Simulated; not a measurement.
Calculated with an electronic-structure code (gas phase, PBE0-D4/def2-TZVP geometries, no zero-point term in ΔE). CBS: MP2 limit from def2 TZ/QZ plus the TZ coupled-cluster correction, frozen cores. DFT in def2-TZVPP. Each species was taken in one conformer, which may not be the lowest.

Reaction (formal exchange of groups at the Si–S bond): `N=C(F)S[SiH2]N` + `CCN` → `CC(N)[SiH2]N` + `N=C(F)S`

Is it downhill or uphill in electronic energy at CCSD(T)/CBS, and by how much? (An estimate is asked.)

The program gave: Uphill: ΔE = +79.4 kJ/mol.

What do these levels give: r2SCAN-D4, PBE0-D4, PBE, MP2/def2-TZVPP, HF/def2-QZVPP, CCSD/CBS(def2)? (An estimate is asked.)

Computed: r2SCAN-D4 82.1, PBE0-D4 81.2, PBE 82.3, MP2/def2-TZVPP 80.1, HF/def2-QZVPP 87.1, CCSD/CBS(def2) 79.6 kJ/mol.

Largest T1 diagnostic among the species: 0.014.

In def2-TZVPP, CCSD(T) changes the Hartree–Fock value by −10.1 kJ/mol (the triples alone add −0.2 kJ/mol) and MP2 changes it by −7.5 kJ/mol. The D4 term adds −3.4 kJ/mol with B3LYP and −1.9 kJ/mol with PBE0; it sums over pairs of atoms, weighted by their polarisabilities, and B3LYP, whose exchange is more repulsive, gets the larger term.

B3LYP here is the variant with VWN-RPA as its local correlation; programs differ in this.

Wall times of runs on species here (6 to 15 atoms): PBE0-D4/def2-TZVPP single point (4 runs), 1.2 to 5.5 s each; CCSD(T)/def2-TZVPP single point (4 runs), 12 s to 12 min each. They ran on 2 to 4 threads of AMD EPYC 7R43 or Arm Neoverse V2 (where recorded). Some hosts were shared, so the times are rough. The program was a development build.
